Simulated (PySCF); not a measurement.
Here is a job for PySCF.
```python
from pyscf import gto, scf, dft

mol = gto.Mole()
mol.atom = '''
    C     2.34158793    1.08833734   -0.23254345
    C     1.81308624   -0.21245295    0.23514570
    C     0.57128543   -0.28375438    0.99009097
    Ge   -1.07453076   -0.17696050   -0.19641555
    H     3.39174683    1.01031274   -0.50702840
    H     2.22969830    1.85358314    0.53682327
    H     1.79497394    1.44449263   -1.11790682
    H     2.22200223   -1.11630520   -0.18495243
    H     0.48513465   -1.22031642    1.54291825
    H     0.47778719    0.54938448    1.69008991
    H    -1.12861210   -1.30931318   -1.17636722
    H    -1.06910268    1.07790469   -1.01600632
    H    -2.37440174   -0.17978707    0.56156785
'''
mol.basis = 'def2-sv(p)'
mol.spin = 1
mol.verbose = 4
mol.build()

mf = dft.UKS(mol)
mf.xc = 'r2scan'
mf = mf.density_fit(auxbasis='def2-universal-jkfit')
mf.kernel()
```

Q: Predict the HOMO energy from DF-R2SCAN/def2-SV(P) (PySCF).

A: -4.23 eV

Q: What Mulliken (on the basis functions themselves) charges in atom order does DF-R2SCAN/def2-SV(P) give?

A: C1 -0.31, C2 -0.21, C3 -0.39, Ge4 0.12, H5 0.13, H6 0.12, H7 0.14, H8 0.11, H9 0.15, H10 0.14, H11 0.00, H12 -0.01, H13 -0.01

Q: Give the <S^2> at the level DF-R2SCAN/def2-SV(P).

A: 0.757

Q: What is the computed number of basis functions (DF-R2SCAN/def2-SV(P))?

A: 92

Q: Estimate the total energy that DF-R2SCAN/def2-SV(P) returns for this input.

A: -2196.2169 Eh

These values belong to the state on which the SCF converged, which isn't shown to be the lowest.

Q: Roughly what does it cost on one core?

A: around 40 core-seconds (rough).
